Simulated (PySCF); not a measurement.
**Dipole moment and polarisability of Au(NCMe)(SH)**

Species: Au(NCMe)(SH), C2H4AuNS (singlet state).
Geometry (PBE0-D3(BJ)/def2-SVP, Å), atoms numbered from 1 in this order:
```
atom  x, y, z in Å
Au1    0.092    0.046   -2.234
N2     0.108    0.041   -0.209
C3     0.125    0.050    0.944
C4     0.145    0.058    2.391
H5     1.050    0.571    2.748
H6     0.145   -0.973    2.773
H7    -0.740    0.585    2.776
S8     0.148    0.087   -4.501
H9    -1.073   -0.465   -4.688
```

Level: CAM-B3LYP/def2-SVPD (PySCF), static field, nuclei fixed, core orbitals frozen in the response. The polarisability tensor in these axes (au):

```
x    64.70  -0.39   1.45
y    -0.39  65.37   0.32
z     1.45   0.32 144.56
```

Problem. Give the principal values, the mean and the anisotropy Δα = √{½[(α1 − α2)² + (α2 − α3)² + (α1 − α3)²]}.

Solution. Principal values 64.49, 65.54 and 144.58 au; mean 91.54 au = 13.56 Å³ = 15.09 × 10⁻⁴⁰ C²·m²/J; Δα = 79.57 au (87 % of the mean).

Problem. What is the dipole moment, and where does it point?

Solution. (-0.53, -0.28, 10.40) D, 10.42 D in size, pointing from the negative to the positive side. Measured along this direction, the outermost atoms are H9 and S8 at the negative end and H7, H6 and H5 at the positive end.

Problem. Refractivity n − 1 of an ideal gas of it at 350 K and 1 atm, from the electronic α?

Solution. N = p/kT = 2.0968 × 10¹⁹ cm⁻³, so n − 1 = 2π × N × 13.56 × 10⁻²⁴ cm³ = 1787 × 10⁻⁶ at long wavelengths, for an ideal gas.

Problem. Give the principal axes and the span of the nuclei along them.

Solution. Largest value along (0.02, 0.00, 1.00), where the nuclei span 7.48 Å; middle along (-0.41, 0.91, 0.00), 1.78 Å; least along (0.91, 0.41, -0.02), 2.23 Å. The strongest response lies along the longest span, while the other two are in reverse order.

Problem. What depolarisation ratio follows for Rayleigh scattering of linearly polarised light, taking the static tensor?

Solution. ρ = 3Δα²/(45ᾱ² + 4Δα²) = 18994.5/(377085 + 25326.0) = 0.0472.

Isolated species at its PBE0-D3(BJ)/def2-SVP geometry, gas phase. Atoms past krypton carry effective core potentials; spin–orbit coupling is left out.

The run behind these numbers computed excited states and ΔSCF ions as well. The run took 38 s of wall time on one thread of an Arm Neoverse V1, on a shared host.
